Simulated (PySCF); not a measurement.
A species of formula C8H16 has this rotational fingerprint, computed with PBE0/pcSseg-1 in PySCF (dipole) on a GFN2-xTB geometry, gas phase:

```
Rotational constants : A = 2656, B = 1922, C = 1218 MHz
Dipole components    : |μa| = 0.05 D, |μb| = 0.00 D, |μc| = 0.00 D
Inertial defect      : -38.23 u·Å²
κ                    : -0.02
```

Question: Which candidate fits, each taken in the one conformer that was computed?
A. `[CH3:1][C@@H:2]1[CH2:3][CH2:4][CH2:5][C@@H:6]([CH3:7])[CH2:8]1` with C1–C2–C3–C4 -179°, C2–C3–C4–C5 58°, C3–C4–C5–C6 -57°, C4–C5–C6–C7 -72°
B. `[CH3:1][C@@H:2]1[CH2:3][CH2:4][CH2:5][CH2:6][C@H:7]1[CH3:8]` with C1–C2–C3–C4 178°, C2–C3–C4–C5 58°, C3–C4–C5–C6 -57°, C4–C5–C6–C7 58°
C. `[CH2:1]=[CH:2][CH2:3][C@@H:4]([CH3:5])[CH:6]([CH3:7])[CH3:8]` with C1–C2–C3–C4 -124°, C2–C3–C4–C5 68°, C3–C4–C6–C7 -51°
D. `[CH3:1][C:2]([CH3:3])=[C:4]([CH3:5])[CH:6]([CH3:7])[CH3:8]` with C2–C4–C6–C7 104°
E. `[CH2:1]=[CH:2][CH2:3][C:4]([CH3:5])([CH3:6])[CH2:7][CH3:8]` with C1–C2–C3–C4 115°, C2–C3–C4–C5 -62°, C3–C4–C7–C8 57°

Answer: B. It is C[C@@H]1CCCC[C@H]1C, an asymmetric top, point group C2. The candidates at the same level (rigid rotor, commonest isotopes):

```tsv
SMILES	A (MHz)	B (MHz)	C (MHz)	μa (D)	μb (D)	μc (D)	Δ (u·Å²)	point group	rotor
C=CCC(C)(C)CC	2586	1453	1195	0.35	0.02	0.02	-120.38	C1	asymmetric top
C[C@@H]1CCC[C@@H](C)C1	2874	1714	1307	0.08	0.00	0.02	-83.89	C1	asymmetric top
C=CC[C@@H](C)C(C)C	3290	1105	1026	0.41	0.01	0.12	-118.31	C1	near-prolate asymmetric top
C[C@@H]1CCCC[C@H]1C	2656	1922	1218	0.05	0.00	0.00	-38.23	C2	asymmetric top
CC(C)=C(C)C(C)C	2790	1384	1156	0.11	0.05	0.04	-109.02	C1	asymmetric top
```

`C=CC[C@@H](C)C(C)C` has B 42 % too low; `CC(C)=C(C)C(C)C` has B 28 % too low; `C[C@@H]1CCC[C@@H](C)C1` has B 11 % too low; `C=CCC(C)(C)CC` has B 24 % too low. In the right answer the symmetry axis of this C2 structure is a, so μb and μc vanish by symmetry. No structure here is proved a minimum.

Cost: 5 timed runs behind this (PBE0/pcSseg-1 NMR shielding; inputs of 24 atoms) took 34 to 59 s of wall time each (median 40 s), on one thread (processor not recorded).
